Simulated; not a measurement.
All-electron atom: Bh LXVI in [Kr] 4d6.

All-electron calculation, scalar-relativistic Kohn-Sham, PBEsol, spin-polarised, spherical densities, finite nucleus; open shells are filled with parallel spins first (spin-orbit coupling, left out, can overturn this in heavy ions); Fermi nuclear charge, rms radius 5.97 fm (estimated from 0.836 A^(1/3) + 0.57 fm). Program: a radial shooting solver on a logarithmic mesh with Libxc functionals.

Energy parts (eV):
part                       energy
total                 -1032388.61
kinetic                1341596.73
electron-nucleus      -2542104.42
Hartree                 180425.03
exchange-correlation    -12305.95

Orbitals (lengths in bohr, moments of r in powers of bohr; r(max) is where P^2 peaks; r(90%) holds 90 % of the orbital's charge):
| orbital | occ. | eigenvalue (eV) | <r^4> | r(max) | <r^2> | r(90%) |
|---|---|---|---|---|---|---|
| 1s up | 1 | -173704.0 | 8.314e-08 | 0.005942 | 0.0001650 | 0.0202 |
| 1s down | 1 | -173703.8 | 8.314e-08 | 0.005942 | 0.0001650 | 0.0202 |
| 2s up | 1 | -37691.76 | 0.00001042 | 0.03748 | 0.002411 | 0.0707 |
| 2s down | 1 | -37684.76 | 0.00001042 | 0.03748 | 0.002411 | 0.0707 |
| 2p up | 3 | -30092.18 | 0.00001156 | 0.03389 | 0.002394 | 0.0725 |
| 2p down | 3 | -30085.66 | 0.00001156 | 0.03389 | 0.002393 | 0.0725 |
| 3s up | 1 | -12717.93 | 0.0003537 | 0.1072 | 0.01532 | 0.170 |
| 3s down | 1 | -12713.72 | 0.0003533 | 0.1072 | 0.01531 | 0.170 |
| 3p up | 3 | -10654.34 | 0.0004791 | 0.1139 | 0.01757 | 0.184 |
| 3p down | 3 | -10649.78 | 0.0004780 | 0.1139 | 0.01756 | 0.184 |
| 3d up | 5 | -9312.832 | 0.0003711 | 0.09379 | 0.01476 | 0.173 |
| 3d down | 5 | -9306.342 | 0.0003705 | 0.09384 | 0.01475 | 0.173 |
| 4s up | 1 | -5875.262 | 0.005267 | 0.2296 | 0.06145 | 0.331 |
| 4s down | 1 | -5858.534 | 0.005271 | 0.2295 | 0.06146 | 0.331 |
| 4p up | 3 | -5132.838 | 0.007282 | 0.2489 | 0.07193 | 0.360 |
| 4p down | 3 | -5116.377 | 0.007300 | 0.2489 | 0.07200 | 0.360 |
| 4d up | 5 | -4601.000 | 0.007593 | 0.2457 | 0.07223 | 0.365 |
| 4d down | 1 | -4584.393 | 0.007618 | 0.2456 | 0.07232 | 0.366 |

The highest occupied level is 4d down at -4584.4 eV. Summed over all electrons, <r^2> = 1.291 bohr^2, which gives a Langevin (diamagnetic) susceptibility term of -1.02 x 10^-6 cm^3/mol. The electron density at the nucleus is 2.56e+07 e/bohr^3 (large components only). The density falls to 0.001 e/bohr^3 at r = 0.72 bohr.

Time and hardware: the calculation behind this took 0.21 s of wall time on one thread (processor not recorded).
